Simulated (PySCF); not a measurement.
PySCF input file for ethenyl silylformate (C3H6O2Si), SMILES C=COC(=O)[SiH3], PBE/def2-TZVP. The structure is a stationary point at PBE0-D3(BJ)/def2-SVP. Other conformers were not sampled.

```python
import numpy as np
from pyscf import gto, scf, dft, lo
from pyscf.data import radii
from pyscf.prop.polarizability import rks as pol

mol = gto.M(
    atom='''
    C    -2.66491521    0.40271913   -0.11282886
    C    -1.60606515    1.19402053   -0.28037350
    O    -0.26876035    0.88691867   -0.19969611
    C     0.22190426   -0.34275723    0.07894339
    O    -0.44619852   -1.31717336    0.29016806
    Si    2.14958703   -0.37770827    0.10251458
    H    -3.65053758    0.85924730   -0.22385778
    H    -2.59004763   -0.65558507    0.12479776
    H    -1.70266126    2.25587843   -0.51891904
    H     2.55538608   -0.85289225    1.45519589
    H     2.57499611   -1.36397877   -0.93032022
    H     2.73277361    0.96338929   -0.18032269
    ''',
    basis='def2-TZVP',
    charge=0,
    spin=0,
    max_memory=1600,
    verbose=4,
)
mf = dft.RKS(mol, xc='pbe').density_fit(auxbasis='def2-universal-jkfit')
mf.grids.level = 3
mf.conv_tol = 1e-10
mf.max_cycle = 100
mf.kernel()
mf.analyze()

dm = mf.make_rdm1()
dma, dmb = (dm[0], dm[1]) if dm.ndim == 3 else (dm / 2, dm / 2)
S, Zs, sl = mol.intor('int1e_ovlp'), mol.atom_charges(), mol.aoslice_by_atom()[:, 2:]
def atom_sum(d, blocks=sl):
    return np.array([d[p0:p1].sum() for p0, p1 in blocks])
pop = {'Mulliken': (atom_sum(np.diag(dma @ S)), atom_sum(np.diag(dmb @ S)))}
for name, c in (('lowdin', lo.orth_ao(mol, 'lowdin', pre_orth_ao=None)), ('meta_lowdin', lo.orth_ao(mol, 'meta_lowdin'))):
    c = S @ c
    pop[name] = (atom_sum(np.diag(c.T @ dma @ c)), atom_sum(np.diag(c.T @ dmb @ c)))
orbo = mf.mo_coeff[:, mf.mo_occ > 0]
c = S @ lo.vec_lowdin(lo.iao.iao(mol, orbo), S)
ref = lo.iao.reference_mol(mol).aoslice_by_atom()[:, 2:]
pop['IAO'] = (atom_sum(np.diag(c.T @ dma @ c), ref), atom_sum(np.diag(c.T @ dmb @ c), ref))
for name, (a, b) in pop.items():
    print(name, 'charges', (Zs - a - b).round(4), 'spin', (a - b).round(4))
PS, RS = (dma + dmb) @ S, (dma - dmb) @ S
mayer = np.array([[(PS[a:b, c:d] * PS[c:d, a:b].T + RS[a:b, c:d] * RS[c:d, a:b].T).sum() for c, d in sl] for a, b in sl])
c = S @ lo.orth_ao(mol, 'lowdin', pre_orth_ao=None)
wa, wb = c.T @ dma @ c, c.T @ dmb @ c
wiberg = np.array([[2 * (wa[a:b, e:f]**2 + wb[a:b, e:f]**2).sum() for e, f in sl] for a, b in sl])
for i in range(mol.natm):
    for j in range(i):
        if max(mayer[i, j], wiberg[i, j]) > 0.1:
            print(f'bond order {mol.atom_symbol(j)}{j + 1}-{mol.atom_symbol(i)}{i + 1}: Mayer {mayer[i, j]:.3f}, Wiberg (Lowdin) {wiberg[i, j]:.3f}')
# multipoles about the centre of nuclear charge
Zn = np.array([gto.charge(mol.atom_pure_symbol(i)) for i in range(mol.natm)])
O = Zn @ mol.atom_coords() / Zn.sum()
R = mol.atom_coords() - O
with mol.with_common_orig(O):
    r, rr = mol.intor('int1e_r'), mol.intor('int1e_rr').reshape(3, 3, mol.nao, mol.nao)
dip = (Zs @ R - np.einsum('xij,ij->x', r, dma + dmb)) * 2.541746473
q2 = np.einsum('a,ax,ay->xy', Zs, R, R) - np.einsum('xyij,ij->xy', rr, dma + dmb)
quad = (1.5 * q2 - 0.5 * np.trace(q2) * np.eye(3)) * 1.3450342
print('dipole / D', dip.round(4), 'traceless quadrupole (Buckingham) / D A', quad.round(4))
# charges fitted to the electrostatic potential on shells of 1.4 to 2.0 van der Waals radii
rv = radii.VDW[Zn]
leb = dft.LebedevGrid.MakeAngularGrid(50)[:, :3]
pts = np.vstack([p for s in (1.4, 1.6, 1.8, 2.0) for i in range(mol.natm) for p in [mol.atom_coord(i) + s * rv[i] * leb]
                 for p in [p[(np.linalg.norm(p[:, None] - mol.atom_coords(), axis=2) >= s * rv - 1e-6).all(1)]]])
A = 1 / np.linalg.norm(pts[:, None] - mol.atom_coords(), axis=2)
V = A @ Zs - np.hstack([np.einsum('gij,ij->g', mol.intor('int1e_grids', grids=p), dma + dmb) for p in np.array_split(pts, 40)])
n = mol.natm
esp = np.linalg.solve(np.block([[A.T @ A, np.ones((n, 1))], [np.ones((1, n)), np.zeros((1, 1))]]), np.r_[A.T @ V, mol.charge])[:n]
print('ESP charges', esp.round(4))
p = pol.Polarizability(mf)
p.max_cycle_cphf = 60
try:
    alpha = p.polarizability()
except RuntimeError as err:
    print('polarisability failed:', err)
```

Output:

```
[...]
MO #190 energy= 4.27120709364779   occ= 0
MO #191 energy= 4.44756831275628   occ= 0
MO #192 energy= 4.49109906419352   occ= 0
MO #193 energy= 4.54760995038482   occ= 0
MO #194 energy= 4.64036961956403   occ= 0
MO #195 energy= 4.837628821168     occ= 0
MO #196 energy= 5.00802682576538   occ= 0
MO #197 energy= 5.04011204666894   occ= 0
MO #198 energy= 5.11480862765046   occ= 0
MO #199 energy= 5.18327696990667   occ= 0
MO #200 energy= 5.31236682629888   occ= 0
MO #201 energy= 5.42814789136649   occ= 0
MO #202 energy= 5.54621000106297   occ= 0
MO #203 energy= 5.67448767721631   occ= 0
MO #204 energy= 5.86748927130002   occ= 0
MO #205 energy= 5.93013658138433   occ= 0
MO #206 energy= 6.00456853361804   occ= 0
MO #207 energy= 6.02891370553507   occ= 0
MO #208 energy= 6.07241367083268   occ= 0
MO #209 energy= 6.0977950544027    occ= 0
MO #210 energy= 6.19126907956721   occ= 0
MO #211 energy= 6.26430603540578   occ= 0
MO #212 energy= 6.3370454563125    occ= 0
MO #213 energy= 6.37639136535964   occ= 0
MO #214 energy= 6.42956975234495   occ= 0
MO #215 energy= 6.49876129347494   occ= 0
MO #216 energy= 6.61318050265829   occ= 0
MO #217 energy= 6.61860871143573   occ= 0
MO #218 energy= 6.74998146143071   occ= 0
MO #219 energy= 6.86061175189931   occ= 0
MO #220 energy= 6.95045907389046   occ= 0
MO #221 energy= 7.1284196843563    occ= 0
MO #222 energy= 7.18854724639337   occ= 0
MO #223 energy= 10.8778933733797   occ= 0
MO #224 energy= 21.8427188766037   occ= 0
MO #225 energy= 22.4444695269173   occ= 0
MO #226 energy= 22.7244923407786   occ= 0
MO #227 energy= 43.4069673262322   occ= 0
MO #228 energy= 43.7731501423627   occ= 0
 ** Mulliken pop on meta-lowdin orthogonal AOs  **
 ** Mulliken pop  **
pop of  0 C 1s            1.99985
pop of  0 C 2s            1.02953
pop of  0 C 3s            0.00390
pop of  0 C 4s            0.00075
pop of  0 C 5s            0.00008
pop of  0 C 2px           1.08504
pop of  0 C 2py           1.12035
pop of  0 C 2pz           1.03725
pop of  0 C 3px           0.00571
pop of  0 C 3py           0.00458
pop of  0 C 3pz           0.00398
pop of  0 C 4px           0.00107
pop of  0 C 4py           0.00051
pop of  0 C 4pz           0.00058
pop of  0 C 3dxy          0.00215
pop of  0 C 3dyz          0.00058
pop of  0 C 3dz^2         0.00192
pop of  0 C 3dxz          0.00034
pop of  0 C 3dx2-y2       0.00087
pop of  0 C 4dxy          0.00019
pop of  0 C 4dyz          0.00006
pop of  0 C 4dz^2         0.00007
pop of  0 C 4dxz          0.00009
pop of  0 C 4dx2-y2       0.00047
pop of  0 C 4f-3          0.00104
pop of  0 C 4f-2          0.00006
pop of  0 C 4f-1          0.00042
pop of  0 C 4f+0          0.00032
pop of  0 C 4f+1          0.00039
pop of  0 C 4f+2          0.00014
pop of  0 C 4f+3          0.00019
pop of  1 C 1s            1.99985
pop of  1 C 2s            0.96371
pop of  1 C 3s            0.00518
pop of  1 C 4s            0.00080
pop of  1 C 5s            0.00015
pop of  1 C 2px           0.81567
pop of  1 C 2py           1.08899
pop of  1 C 2pz           1.03746
pop of  1 C 3px           0.01012
pop of  1 C 3py           0.00537
pop of  1 C 3pz           0.00147
pop of  1 C 4px           0.00078
pop of  1 C 4py           0.00086
pop of  1 C 4pz           0.00033
pop of  1 C 3dxy          0.00272
pop of  1 C 3dyz          0.00060
pop of  1 C 3dz^2         0.00168
pop of  1 C 3dxz          0.00229
pop of  1 C 3dx2-y2       0.00133
pop of  1 C 4dxy          0.00028
pop of  1 C 4dyz          0.00010
pop of  1 C 4dz^2         0.00008
pop of  1 C 4dxz          0.00006
pop of  1 C 4dx2-y2       0.00079
pop of  1 C 4f-3          0.00087
pop of  1 C 4f-2          0.00006
pop of  1 C 4f-1          0.00047
pop of  1 C 4f+0          0.00044
pop of  1 C 4f+1          0.00055
pop of  1 C 4f+2          0.00017
pop of  1 C 4f+3          0.00028
pop of  2 O 1s            1.99993
pop of  2 O 2s            1.58127
pop of  2 O 3s            0.00522
pop of  2 O 4s            0.00087
pop of  2 O 5s            0.00008
pop of  2 O 2px           1.43958
pop of  2 O 2py           1.53975
pop of  2 O 2pz           1.67664
pop of  2 O 3px           0.00452
pop of  2 O 3py           0.00570
pop of  2 O 3pz           0.00261
pop of  2 O 4px           0.00025
pop of  2 O 4py           0.00054
pop of  2 O 4pz           0.00034
pop of  2 O 3dxy          0.00124
pop of  2 O 3dyz          0.00146
pop of  2 O 3dz^2         0.00225
pop of  2 O 3dxz          0.00083
pop of  2 O 3dx2-y2       0.00332
pop of  2 O 4dxy          0.00009
pop of  2 O 4dyz          0.00010
pop of  2 O 4dz^2         0.00024
pop of  2 O 4dxz          0.00004
pop of  2 O 4dx2-y2       0.00016
pop of  2 O 4f-3          0.00023
pop of  2 O 4f-2          0.00014
pop of  2 O 4f-1          0.00014
pop of  2 O 4f+0          0.00016
pop of  2 O 4f+1          0.00017
pop of  2 O 4f+2          0.00004
pop of  2 O 4f+3          0.00041
pop of  3 C 1s            1.99986
pop of  3 C 2s            0.97717
pop of  3 C 3s            0.00756
pop of  3 C 4s            0.00236
pop of  3 C 5s            0.00039
pop of  3 C 2px           1.06052
pop of  3 C 2py           0.79171
pop of  3 C 2pz           0.82191
pop of  3 C 3px           0.00606
pop of  3 C 3py           0.01484
pop of  3 C 3pz           0.00289
pop of  3 C 4px           0.00170
pop of  3 C 4py           0.00178
pop of  3 C 4pz           0.00036
pop of  3 C 3dxy          0.00287
pop of  3 C 3dyz          0.00454
pop of  3 C 3dz^2         0.00208
pop of  3 C 3dxz          0.00074
pop of  3 C 3dx2-y2       0.00658
pop of  3 C 4dxy          0.00062
pop of  3 C 4dyz          0.00015
pop of  3 C 4dz^2         0.00014
pop of  3 C 4dxz          0.00033
pop of  3 C 4dx2-y2       0.00097
pop of  3 C 4f-3          0.00022
pop of  3 C 4f-2          0.00025
pop of  3 C 4f-1          0.00074
pop of  3 C 4f+0          0.00064
pop of  3 C 4f+1          0.00060
pop of  3 C 4f+2          0.00015
pop of  3 C 4f+3          0.00114
pop of  4 O 1s            1.99993
pop of  4 O 2s            1.68016
pop of  4 O 3s            0.00892
pop of  4 O 4s            0.00046
pop of  4 O 5s            0.00007
pop of  4 O 2px           1.68980
pop of  4 O 2py           1.57948
pop of  4 O 2pz           1.40432
pop of  4 O 3px           0.00463
pop of  4 O 3py           0.00317
pop of  4 O 3pz           0.00221
pop of  4 O 4px           0.00027
pop of  4 O 4py           0.00022
pop of  4 O 4pz           0.00006
pop of  4 O 3dxy          0.00553
pop of  4 O 3dyz          0.00246
pop of  4 O 3dz^2         0.00220
pop of  4 O 3dxz          0.00112
pop of  4 O 3dx2-y2       0.00321
pop of  4 O 4dxy          0.00033
pop of  4 O 4dyz          0.00009
pop of  4 O 4dz^2         0.00017
pop of  4 O 4dxz          0.00005
pop of  4 O 4dx2-y2       0.00019
pop of  4 O 4f-3          0.00018
pop of  4 O 4f-2          0.00016
pop of  4 O 4f-1          0.00014
pop of  4 O 4f+0          0.00008
pop of  4 O 4f+1          0.00007
pop of  4 O 4f+2          0.00003
pop of  4 O 4f+3          0.00047
pop of  5 Si 1s           1.99998
pop of  5 Si 2s           1.99955
pop of  5 Si 3s           1.11114
pop of  5 Si 4s           0.00451
pop of  5 Si 5s           0.00027
pop of  5 Si 2px          1.99977
pop of  5 Si 2py          1.99978
pop of  5 Si 2pz          1.99978
pop of  5 Si 3px          0.71945
pop of  5 Si 3py          0.86054
pop of  5 Si 3pz          0.86412
pop of  5 Si 4px          0.00911
pop of  5 Si 4py          0.01129
pop of  5 Si 4pz          0.00983
pop of  5 Si 5px          0.00111
pop of  5 Si 5py          0.00041
pop of  5 Si 5pz          0.00030
pop of  5 Si 6px          0.00009
pop of  5 Si 6py          0.00007
pop of  5 Si 6pz          0.00006
pop of  5 Si 3dxy         0.00450
pop of  5 Si 3dyz         0.00562
pop of  5 Si 3dz^2        0.00507
pop of  5 Si 3dxz         0.00196
pop of  5 Si 3dx2-y2      0.00659
pop of  5 Si 4dxy         0.00204
pop of  5 Si 4dyz         0.00138
pop of  5 Si 4dz^2        0.00149
pop of  5 Si 4dxz         0.00092
pop of  5 Si 4dx2-y2      0.00122
pop of  5 Si 4f-3         0.00031
pop of  5 Si 4f-2         0.00023
pop of  5 Si 4f-1         0.00062
pop of  5 Si 4f+0         0.00025
pop of  5 Si 4f+1         0.00035
pop of  5 Si 4f+2         0.00016
pop of  5 Si 4f+3         0.00103
pop of  6 H 1s            0.85572
pop of  6 H 2s            0.00495
pop of  6 H 3s            0.00265
pop of  6 H 2px           0.00061
pop of  6 H 2py           0.00014
pop of  6 H 2pz           0.00029
pop of  7 H 1s            0.83365
pop of  7 H 2s            0.00549
pop of  7 H 3s            0.00316
pop of  7 H 2px           0.00023
pop of  7 H 2py           0.00073
pop of  7 H 2pz           0.00024
pop of  8 H 1s            0.85654
pop of  8 H 2s            0.00610
pop of  8 H 3s            0.00313
pop of  8 H 2px           0.00027
pop of  8 H 2py           0.00075
pop of  8 H 2pz           0.00022
pop of  9 H 1s            1.05033
pop of  9 H 2s            0.00375
pop of  9 H 3s            0.00045
pop of  9 H 2px           0.00025
pop of  9 H 2py           0.00037
pop of  9 H 2pz           0.00281
pop of  10 H 1s           1.05028
pop of  10 H 2s           0.00375
pop of  10 H 3s           0.00045
pop of  10 H 2px          0.00027
pop of  10 H 2py          0.00151
pop of  10 H 2pz          0.00164
pop of  11 H 1s           1.05992
pop of  11 H 2s           0.00375
pop of  11 H 3s           0.00072
pop of  11 H 2px          0.00051
pop of  11 H 2py          0.00296
pop of  11 H 2pz          0.00014
 [note: PySCF takes these on meta-Lowdin orbitals]
 ** Mulliken atomic charges  **
charge of    0C =     -0.30248
charge of    1C =      0.05650
charge of    2O =     -0.26833
charge of    3C =      0.28813
charge of    4O =     -0.39020
charge of    5Si =      0.37512
charge of    6H =      0.13563
charge of    7H =      0.15649
charge of    8H =      0.13299
charge of    9H =     -0.05795
charge of   10H =     -0.05789
charge of   11H =     -0.06800
Dipole moment(X, Y, Z, Debye):  0.26224,  1.51253, -0.33498
Mulliken charges [-0.2771 -0.0094 -0.1555  0.1736 -0.256   0.1313  0.1204  0.1665  0.1237
 -0.0036 -0.0037 -0.0102] spin [0. 0. 0. 0. 0. 0. 0. 0. 0. 0. 0. 0.]
lowdin charges [-0.2225 -0.2896  0.3223 -0.5963  0.1539  0.2912  0.1333  0.1329  0.1393
 -0.019  -0.019  -0.0265] spin [0. 0. 0. 0. 0. 0. 0. 0. 0. 0. 0. 0.]
meta_lowdin charges [-0.3025  0.0565 -0.2683  0.2881 -0.3902  0.3751  0.1356  0.1565  0.133
 -0.058  -0.0579 -0.068 ] spin [0. 0. 0. 0. 0. 0. 0. 0. 0. 0. 0. 0.]
IAO charges [-0.3625  0.026  -0.2733  0.2562 -0.3964  0.5098  0.165   0.1846  0.1646
 -0.0877 -0.0876 -0.0988] spin [0. 0. 0. 0. 0. 0. 0. 0. 0. 0. 0. 0.]
bond order C1-C2: Mayer 1.898, Wiberg (Lowdin) 2.192
bond order C1-O3: Mayer 0.022, Wiberg (Lowdin) 0.171
bond order C2-O3: Mayer 1.041, Wiberg (Lowdin) 1.510
bond order C2-C4: Mayer 0.029, Wiberg (Lowdin) 0.197
bond order O3-C4: Mayer 1.097, Wiberg (Lowdin) 1.657
bond order O3-O5: Mayer 0.056, Wiberg (Lowdin) 0.193
bond order C4-O5: Mayer 1.979, Wiberg (Lowdin) 2.702
bond order O3-Si6: Mayer 0.028, Wiberg (Lowdin) 0.142
bond order C4-Si6: Mayer 0.929, Wiberg (Lowdin) 1.056
bond order O5-Si6: Mayer 0.074, Wiberg (Lowdin) 0.198
bond order C1-H7: Mayer 0.935, Wiberg (Lowdin) 0.873
bond order C2-H7: Mayer 0.021, Wiberg (Lowdin) 0.136
bond order C1-H8: Mayer 0.934, Wiberg (Lowdin) 0.879
bond order C2-H8: Mayer 0.021, Wiberg (Lowdin) 0.117
bond order C1-H9: Mayer -0.008, Wiberg (Lowdin) 0.112
bond order C2-H9: Mayer 0.962, Wiberg (Lowdin) 0.851
bond order Si6-H10: Mayer 0.943, Wiberg (Lowdin) 0.948
bond order Si6-H11: Mayer 0.943, Wiberg (Lowdin) 0.948
bond order Si6-H12: Mayer 0.939, Wiberg (Lowdin) 0.957
dipole / D [ 0.2622  1.5125 -0.335 ] traceless quadrupole (Buckingham) / D A [[ 5.4399 -4.1299  0.9932]
 [-4.1299 -2.8326  0.0066]
 [ 0.9932  0.0066 -2.6073]]
ESP charges [-0.5884  0.1716 -0.3438  0.6544 -0.4716  0.0109  0.2025  0.2751  0.1183
 -0.0069 -0.0075 -0.0146]
Isotropic polarizability 74.4462773214
Polarizability anisotropy 44.1698202817
 [note: both in bohr^3; PySCF takes this anisotropy from the diagonal elements only, so it depends on the axes; the off-diagonal elements (xy -5.01, xz 1.55, yz -3.95) make the rotation-invariant value somewhat larger]
```

Self-consistency was reached.

Cost: about 100 core-seconds (a rough figure).
